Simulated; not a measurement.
# Molecular dynamics of CH10BNOSi2

Input file:

```yaml
crystal:
  periodic: [false, false, false]
  atoms:
    - { symbol: B, position_ang: [-1.863024, -1.0127, -0.172112] }
    - { symbol: Si, position_ang: [0.075738, -0.763727, 0.117985] }
    - { symbol: "N", position_ang: [0.96126, -1.965394, -0.755959] }
    - { symbol: O, position_ang: [0.400832, -0.873151, 1.795148] }
    - { symbol: C, position_ang: [0.672712, 0.867739, -0.638888] }
    - { symbol: Si, position_ang: [0.067513, 2.443679, 0.143107] }
    - { symbol: H, position_ang: [-2.512697, -0.156523, -0.641017] }
    - { symbol: H, position_ang: [-2.434842, -2.014804, 0.016649] }
    - { symbol: H, position_ang: [1.958226, -1.727999, -0.963746] }
    - { symbol: H, position_ang: [0.974822, -2.936423, -0.448436] }
    - { symbol: H, position_ang: [-0.068152, -1.73555, 2.049105] }
    - { symbol: H, position_ang: [1.751146, 0.884627, -0.634109] }
    - { symbol: H, position_ang: [0.351496, 0.918459, -1.69775] }
    - { symbol: H, position_ang: [1.049487, 2.881256, 1.114159] }
    - { symbol: H, position_ang: [-1.210321, 2.231913, 0.828115] }
    - { symbol: H, position_ang: [-0.241684, 3.465066, -0.836472] }
basis:
  gaussian: { orbitals: STO-3G }
hamiltonian:
  xc: pbe0
  dispersion: d4
md:
  timestep: 1.0
  n_steps: 100
  ensemble: nve
  temperature: 300.0
  initial_velocities: maxwell_boltzmann
  seed: 546712
scf:
  lower_state_search: "off"
```

Command:

```bash
$ dft run input.yaml --threads 1 --pin off --max-ram 2048MiB --backend cpu --events-out ev --progress --plain --runs-dir out
```

It goes on from the last frame of an earlier run, with new velocities.

Output, in part (step lines, the closing report, with atoms numbered from 0):

```
md step     0: t =     0.00 fs  T =   300.0 K  F+E_penalty+E_count = -20904.49784692 eV  E_kin = 0.542892 eV  conserved = -20903.95495492 eV  (14 SCF iters)
[... lines left out ...]
Total energy: -20904.21712715 eV, -768.2158100354 hartree
Atom 0 at    -1.829390    -1.244123    -0.198567 Å, force    -0.783781     0.385812    -0.437618 eV/Å
Atom 1 at     0.049059    -0.731396    -0.063341 Å, force     0.143646     1.072850     0.527557 eV/Å
Atom 2 at     0.944906    -2.125924    -0.555359 Å, force     1.337602     0.497594    -0.348768 eV/Å
Atom 3 at     0.401987    -0.382141     1.611321 Å, force     0.025552     0.276956    -0.831235 eV/Å
Atom 4 at     0.586959     0.950295    -0.856750 Å, force     0.931104    -0.521270    -0.511388 eV/Å
Atom 5 at     0.145284     2.294575     0.378334 Å, force    -1.122665    -1.483881     1.123215 eV/Å
Atom 6 at    -2.706250    -0.467633    -0.150489 Å, force     0.136981     0.264282     0.128306 eV/Å
Atom 7 at    -2.241496    -2.330774    -0.339791 Å, force     0.422868    -0.284761     0.121850 eV/Å
Atom 8 at     1.956693    -2.031493    -0.273433 Å, force    -0.653294    -0.710233    -0.279871 eV/Å
Atom 9 at     0.572698    -3.056818    -0.287827 Å, force     0.202980     0.114466     0.168607 eV/Å
Atom 10 at    -0.120436    -1.086855     2.099513 Å, force    -0.274125    -0.518824     0.524558 eV/Å
Atom 11 at     1.692636     1.016294    -1.148887 Å, force    -1.809796    -0.461684     0.367012 eV/Å
Atom 12 at    -0.031523     1.132651    -1.770198 Å, force     0.706772    -0.183704     0.571230 eV/Å
Atom 13 at     0.795905     2.162780     1.689257 Å, force    -0.296877    -0.071625    -0.652089 eV/Å
Atom 14 at    -1.320988     2.059217     0.512653 Å, force     1.046415     0.720102     0.161702 eV/Å
Atom 15 at     0.466722     3.601712    -0.036194 Å, force    -0.013381     0.903919    -0.633068 eV/Å
Dipole moment:    -0.017864    -0.223464     0.074659 e Å
```

The steps, from the saved trajectory:

```csv
time (fs),T (K),potential energy less start (eV),conserved less start (meV/atom)
0.0,300,0.000,0.00
3.0,245,0.109,0.57
6.0,256,0.081,0.09
9.0,183,0.218,0.35
12.0,169,0.244,0.41
15.0,183,0.218,0.34
18.0,252,0.090,0.22
21.0,260,0.079,0.40
24.0,275,0.049,0.19
27.0,216,0.161,0.53
30.0,257,0.079,0.13
33.0,228,0.139,0.48
36.0,238,0.116,0.25
39.0,199,0.186,0.25
42.0,192,0.201,0.37
45.0,210,0.169,0.36
48.0,279,0.038,-0.02
51.0,221,0.153,0.61
54.0,287,0.024,0.04
57.0,272,0.057,0.37
60.0,279,0.043,0.30
63.0,237,0.119,0.25
66.0,196,0.196,0.48
69.0,191,0.203,0.36
72.0,235,0.120,0.20
75.0,213,0.169,0.65
78.0,271,0.052,-0.06
81.0,192,0.204,0.53
84.0,210,0.168,0.29
87.0,188,0.207,0.22
90.0,178,0.225,0.29
93.0,161,0.256,0.32
96.0,174,0.229,0.13
99.0,142,0.293,0.48
```

The run went to its last step. The conserved energy stayed within 0.65 meV per atom of its start (net change 0.55 meV per atom), so the integration is sound. A run of 0.1 ps of so small a system gives no equilibrium averages. Limits of this set-up: minimal basis.

The same pairs are bonded in the first frame and the last. Pairs count as bonded within 1.25 times the sum of covalent radii (0.12 Å more for H–H).

Last frame:

```xyz
16
Properties=species:S:1:pos:R:3
B -1.829 -1.244 -0.199
Si 0.049 -0.731 -0.063
N 0.945 -2.126 -0.555
O 0.402 -0.382 1.611
C 0.587 0.950 -0.857
Si 0.145 2.295 0.378
H -2.706 -0.468 -0.150
H -2.241 -2.331 -0.340
H 1.957 -2.031 -0.273
H 0.573 -3.057 -0.288
H -0.120 -1.087 2.099
H 1.693 1.016 -1.149
H -0.032 1.133 -1.770
H 0.796 2.163 1.689
H -1.321 2.059 0.513
H 0.467 3.602 -0.036
```

The run took 4.6 min on 1 thread of Arm Neoverse V2, with other jobs on the host, peak memory 0.23 GiB.
